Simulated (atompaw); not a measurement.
## Pseudopotential generation for W: PAW (atompaw), PBE, scalar-relativistic.

Input for atompaw 4.2.0.5:

```
W 74
GGA-PBE scalarrelativistic loggrid 2001 logderivrange -5 5 251
6 6 5 4 0 0
6 1 0
5 2 4
0 0 0
c
c
c
c
c
v
c
c
c
v
v
c
c
v
c
2
2.70 2.45 2.55 2.20
y
0.35
n
n
y
2.8
n
modrrkj vanderbiltortho sinc
3 1 troulliermartins
2.70
2.70
2.10
2.70
2.70
2.70
PWSCFOUT
UPFDX 0.0125d0 UPFXMIN -7.d0 UPFZMESH 74.d0
END
```

Command:

```bash
atompaw < W.input > W.log
```

Output (summary file):

```
[... start of the log left out ...]
   Valence                  :     -719.63056844275002

 PAW parameters:
       lmax =            2
         rc =    2.7135440008392733
        irc =         1506
   rc_shape =    2.4658841482871070
    rc_vloc =    2.5516261370201683
    rc_core =    2.2103983269428364
   Vloc: Norm-conserving Troullier-Martins with l= 3;e=   1.0000E+00
   Projector type: modified RKKJ projectors + Vanderbilt ortho.
   Sinc^2 compensation charge shape zeroed at   2.4659E+00

 Number of basis functions     6
 No.   n  nodes  l      Energy         Cp coeff         Occ
  1    6    5    0   -0.4199012E+00 -0.2514706E+01  0.2000000E+01
  2  999    6    0    0.3500000E+00 -0.6940981E+00  0.0000000E+00
  3    5    3    1   -0.3175299E+01  0.1583250E+01  0.6000000E+01
  4    6    4    1   -0.1000438E+00  0.8226813E+02  0.0000000E+00
  5    5    2    2   -0.3292985E+00  0.2398762E+01  0.4000000E+01
  6  999    3    2    0.2800000E+01  0.1276394E+01  0.0000000E+00

 Eigenvalues of overlap operator (in the basis of projectors):
    1       -2.93748969E-01
    2        2.18993890E+00
    3        2.47317357E+00
    4        2.03957465E+01
    5        3.27723297E+01
    6        5.49209558E+01

The overlap operator has at least one negative eigenvalue!
It might be not positive definite...
Program is stopping.
This probably means that your projectors are too similar
or that your PAW basis is incomplete.
Advice: try to change your input parameters (f.i. : reference energies).
```

The run stopped because the overlap operator built from these waves and projectors is not positive definite.

The run took about 28 s on one core of a shared server CPU.
